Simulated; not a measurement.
Gas-phase electronic energies from the program, PBE0-D4/def2-TZVP geometries. CCSD(T)/CBS is the MP2 limit (def2-TZVPP, def2-QZVPP) plus CCSD(T) − MP2 in def2-TZVPP, frozen cores. DFT in def2-TZVPP. For Ge outer-core shells are correlated without core-valence functions, which leaves a few kJ/mol of doubt a bond. Scalar relativity is left out up to krypton. One conformer a species, not always the lowest.

Reaction (formal exchange of groups at the Si–O bond): `F[SiH](F)[O][GeH3]` + `CCN` → `C[SiH](F)F` + `NC[O][GeH3]`

`F[SiH](F)[O][GeH3]`:

```xyz
9

F    -2.355    0.264   -0.067
Si   -1.168    0.276    0.986
F    -0.830    1.806    1.232
O     0.106   -0.502    0.416
Ge    1.253   -0.393   -0.952
H    -1.631   -0.325    2.240
H     1.463   -1.836   -1.420
H     0.621    0.483   -2.041
H     2.540    0.225   -0.394
```

`CCN`:

Z-matrix (Å, degrees):
```
C
C 1 1.521
H 1 1.094 2 110.9
H 1 1.094 2 111.5 3 120.1
H 1 1.094 2 110.9 3 -119.7
N 2 1.454 1 115.8 3 59.8
H 2 1.095 1 109.6 3 -178.0
H 2 1.095 1 109.6 3 -62.3
H 6 1.013 2 110.3 1 -58.7
H 6 1.013 2 110.3 1 58.7
```

`C[SiH](F)F`:

Cartesian coordinates in Å:
```
C -0.010 -0.447 -0.882
Si 0.028 0.426 0.738
F 0.909 -0.399 1.774
F -1.441 0.504 1.343
H -0.419 -1.454 -0.769
H 0.997 -0.529 -1.297
H -0.631 0.098 -1.597
H 0.565 1.801 0.689
```

`NC[O][GeH3]`:

Z-matrix (Å, degrees):
```
C
O 1 1.421
N 1 1.421 2 112.1
H 1 1.098 2 109.8 3 -120.6
H 1 1.098 2 109.9 3 120.6
Ge 2 1.781 1 118.5 3 179.9
H 3 1.012 1 110.7 2 59.7
H 3 1.012 1 110.7 2 -59.7
H 6 1.542 2 109.2 1 -60.0
H 6 1.542 2 109.2 1 60.0
H 6 1.531 2 105.0 1 -180.0
```

```json
{"level": "PBE0", "ΔE (kcal/mol)": "32.5"}
{"level": "HF/def2-TZVPP", "ΔE (kcal/mol)": "38.7"}
{"level": "HF/def2-QZVPP", "ΔE (kcal/mol)": "39.3"}
{"level": "HF/CBS(def2)", "ΔE (kcal/mol)": "39.4"}
```

Task: What does CCSD(T)/CBS give? (Estimate.)

Result: Computed: +35.6 kcal/mol. The listed levels differ from it by -3.1, 3.1, 3.7, 3.8 kcal/mol.

Largest T1 diagnostic among the species: 0.012.

From PBE to PBE0 (25 % exact exchange), in def2-TZVPP and without D4, ΔE moves by +2.4 kcal/mol. In def2-TZVPP, CCSD(T) changes the Hartree–Fock value by −3.5 kcal/mol (the triples alone add −0.8 kcal/mol) and MP2 changes it by −2.7 kcal/mol.

CCSD(T)/CBS has its own doubt, a few kJ/mol and more with outer-core shells, so smaller differences from it don't rank the levels.

Wall times of runs on species here (8 to 11 atoms): PBE0-D4/def2-TZVPP single point (4 runs), 1.2 to 5.5 s each on 2 to 4 threads; MP2/def2-QZVPP single point (4 runs), 8.5 to 34 s each on 2 to 4 threads; PBE0-D4/def2-TZVP relaxation (4 runs), 7.5 to 95 s each on 2 to 4 threads; CCSD(T)/def2-TZVPP single point (4 runs), 13 s to 6.3 min each on 2 to 4 threads, plus one NVIDIA H100 GPU for one of the runs; PBE0-D4/def2-TZVP vibrational analysis (3 runs), 47 s to 3.6 min each on 2 to 4 threads. They ran on various AMD EPYC and Arm Neoverse processors (where recorded). Some hosts and some GPUs were shared with other jobs. The program was a development build.
